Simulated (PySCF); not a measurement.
Compound: C3H7ClSi2.
Bonds: Cl1–C2, C2–C3 (double), C3–C4, C4–Si5, Si5–Si6, C2–Si6. Hydrogens: H7 on C3; H8, H9 on C4; H10, H11 on Si5; H12, H13 on Si6.

Level of theory: PySCF, PBE0-D3(BJ)/def2-SVP geometry optimisation, gas phase.

(1) What internal coordinates does the optimisation give?

Answers

(1) 
```csv
bond,length (pm),order
Cl1–C2,174.2,single
C2=C3,134.5,double
C3–C4,150.3,single
C4–Si5,191.7,single
Si5–Si6,233.6,single
C2–Si6,188.7,single
C3–H7,109.8,single
"C4–H8, C4–H9",110.4,single
"Si5–H10, Si5–H11",149.4,single
"Si6–H12, Si6–H13",149.4,single
```

Bonds in one row agree within 1 pm and their mean is given. Orders are formal, as drawn. A selection of angles:
```csv
angle,degrees
Cl1–C2–C3,120.6
Cl1–C2–Si6,119.6
C3–C2–Si6,119.8
C2–C3–C4,123.5
C2–C3–H7,118.8
C4–C3–H7,117.6
C3–C4–Si5,111.4
C3–C4–H8,109.8
Si5–C4–H8,110.2
H8–C4–H9,105.2
C4–Si5–Si6,94.6
C4–Si5–H10,111.5
Si6–Si5–H10,115.0
H10–Si5–H11,108.7
Si5–Si6–H12,116.7
C2–Si6–Si5,90.7
C2–Si6–H12,111.3
H12–Si6–H13,108.7
```

Dihedral angles: Cl1–C2–C3–C4 180° (antiperiplanar); C2–C3–C4–Si5 1° (synperiplanar); C3–C4–Si5–Si6 -1° (synperiplanar); C4–Si5–Si6–C2 0° (synperiplanar); Cl1–C2–Si6–Si5 180° (antiperiplanar).

The C–Si distances run from 1.887 Å (C2–Si6, drawn single) to 1.917 Å (C4–Si5, drawn single), a spread of 0.030 Å. The C–C distances run from 1.345 Å (C2=C3, drawn double) to 1.503 Å (C3–C4, drawn single), a spread of 0.158 Å. Si5 (SiH2 silicon) has angles from 94.6° to 115.0°. The 5-membered ring C2–C3–C4–Si5–Si6 has internal angles of 90.7° to 123.5°; it is planar, 0.00 Å rms from its mean plane, widest ring torsion 1°. The 6 heavy atoms lie in one plane (0.004 Å rms). Si6 (SiH2 silicon) has angles from 90.7° to 117.0°.

Point group: Cs (every atom within 0.08 Å of its image). Whether it is a minimum is left open (no frequencies).

Timing: the PBE0-D3(BJ)/def2-SVP geometry optimisation behind this (13 atoms in its input) took 24 s on one thread of Intel Xeon 6975P-C, with a peak memory of 0.52 GiB. The host was shared, so the time is rough.
